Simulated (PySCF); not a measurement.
Planning a geometry optimisation on `C[CH2][Sb]([CH3])[CH3]` (SbMe2Et).

Method: PBE0-D3(BJ)/def2-SVP geometry optimisation, gas phase, def2 core potentials past Kr (PySCF 2.14.0). Work: geometry optimisation from a GFN2-xTB start shaken at random, density fitting. The input is one job of a driver script: a line of settings, then coordinates in Å.

Input:
```
{"job": {"xc": "PBE0", "basis": "def2-SVP", "d3": "d3bj", "grid": 1, "maxiter": 30, "shake": 0.03, "kind": "geom"}, "charge": 0, "multiplicity": 1}
Sb     0.233540     0.663890     1.079900
C      1.894000     0.437230    -0.207750
H      2.387740    -0.449510     0.070850
H      2.673890     1.310150    -0.117390
H      1.586760     0.333850    -1.266520
C     -0.671230     2.288190    -0.233000
H     -1.651600     2.485620     0.067730
H     -0.601040     1.943530    -1.268930
H     -0.077450     3.197570    -0.088510
C     -0.970890    -0.859410     0.119960
C     -0.566890    -2.242590     0.570640
H     -0.807040    -0.743350    -0.965510
H     -2.100950    -0.657920     0.283710
H     -1.158200    -2.994830     0.042180
H      0.502920    -2.431010     0.344100
H     -0.707930    -2.315340     1.634970
```

Hardware: one thread of an Arm Neoverse V2, shared host with 192 logical CPUs at a one-minute load of 79. PySCF's memory limit was set to 2320 MB.

**Question.** How large is the basis?

**Answer.** 137 functions.

**Question.** What wall time should be expected on this hardware?

**Answer.** About 53 s. The run took 6 energy-and-gradient evaluations and 41 SCF cycles, 8.8 s an evaluation on average.

**Question.** How much memory does it need at the peak?

**Answer.** About 0.51 GiB. Peak memory is the resident size of the whole Python process, interpreter and libraries included.

The output:
```
step   0  E = -398.97251578  max force = 0.048336
step   1  E = -398.98626486  max force = 0.007007
step   2  E = -398.98699841  max force = 0.003639
step   3  E = -398.98715505  max force = 0.001851
step   4  E = -398.98718285  max force = 0.000507
step   5  E = -398.98719538  max force = 0.000412
optimisation converged
```

Energies in Eh; «max force» is the largest Cartesian gradient component in Eh/bohr.

The host was shared with other jobs, so the times are rough.

The run converged: final energy -398.98720 Eh after 5 steps; dipole 0.69 D.
